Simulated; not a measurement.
The gradient vanishes at this geometry of CH2FSi (charge +1).

```xyz
5

Si     0.9189    -0.0060     0.4523
C     -0.7030     0.0034    -0.2375
F      2.3491     0.0013    -0.1773
H     -1.2824     0.9171    -0.0069
H     -1.2825    -0.9159    -0.0306
```
Charge +1, spin multiplicity 1.

### Question
Minimum or saddle, according to PBE/def2-TZVP, restricted as run?

### Answer
Minimum. Vibrational wavenumbers (cm⁻¹): 192, 241, 697, 698, 815, 1026, 1296, 2968, 3052.
